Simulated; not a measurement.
Program: an electronic-structure code.

input.yaml

```yaml
crystal:
  periodic: [false, false, false]
  atoms:
    - { symbol: "N", position_ang: [0.792907, -1.089829, -1.472608] }
    - { symbol: Si, position_ang: [-0.303488, -0.965242, 0.090639] }
    - { symbol: C, position_ang: [-0.400797, 0.530047, 0.740212] }
    - { symbol: Si, position_ang: [-0.702004, 1.932158, 1.636549] }
    - { symbol: H, position_ang: [1.179954, -0.170323, -1.659911] }
    - { symbol: H, position_ang: [0.284468, -1.378684, -2.302428] }
    - { symbol: H, position_ang: [1.572333, -1.732586, -1.373303] }
    - { symbol: H, position_ang: [-0.769963, -2.335754, 0.262628] }
    - { symbol: H, position_ang: [0.153584, 2.363912, 2.745976] }
    - { symbol: H, position_ang: [-1.806983, 2.846302, 1.332255] }
total_charge: 1
basis:
  gaussian: { orbitals: def2-SVP }
hamiltonian:
  xc: hf
neb:
  order_check: false
  images: 5
  f_tol: 0.03
  max_iterations: 8
  initial_path: idpp
  final_atoms:
    - { symbol: "N", position_ang: [0.79341683, -1.09041866, -1.47246807] }
    - { symbol: Si, position_ang: [-0.30507523, -0.96376142, 0.08923794] }
    - { symbol: C, position_ang: [-0.40117753, 0.5310723, 0.73985225] }
    - { symbol: Si, position_ang: [-0.70189946, 1.93256052, 1.63711179] }
    - { symbol: H, position_ang: [1.18088084, -0.17108819, -1.66121378] }
    - { symbol: H, position_ang: [0.28610371, -1.38093253, -2.30286284] }
    - { symbol: H, position_ang: [1.57307031, -1.73321946, -1.37146563] }
    - { symbol: H, position_ang: [-0.77193974, -2.33422129, 0.26048652] }
    - { symbol: H, position_ang: [-1.80441941, 2.84921586, 1.33136859] }
    - { symbol: H, position_ang: [6.15105066, 8.36079387, 8.74996223] }
```

Command:

```bash
$ dft run input.yaml --threads 1 --pin off --max-ram 2048MiB --backend cpu --events-out ev --progress --plain --runs-dir out
```

Task: What happens when this is run, and what is wrong with the input?

Result: One atom of the last end point was typed 6 Å (or 6 cell lengths) along each axis away from where it belongs. The program accepted the input, but its numbers aren't properties of this system. The calculation hadn't finished when its time ran out.

```
NEB end point (image 0): max|allowed force component| = 4.356e-3 eV/Å (the criterion of neb.relax_end_points is 1.000e-2)
WARN: NEB end point (image 6): max|allowed force component| = 9.158e-1 eV/Å (the criterion of neb.relax_end_points is 1.000e-2). That is over neb.f_tol: it is no minimum, so the barrier can be far off. Relax it first
NEB iter   1: max|band force component| = 1.480e0 eV/Å  barrier→ = 8.8349 eV  barrier← = 0.0027 eV  Δτ_max = 0.2000 Å  (931 SCF iters)
Error: SIGTERM received: run cancelled behind 640 evaluations of the mean field
```

The run behind this (10 atoms in its input) was stopped at its time limit after 90 s of wall time on one thread of Intel Xeon at 2.5 GHz (Skylake/Cascade Lake), with a peak memory of 0.21 GiB. The host was shared, so the time is rough. The program was a development build.
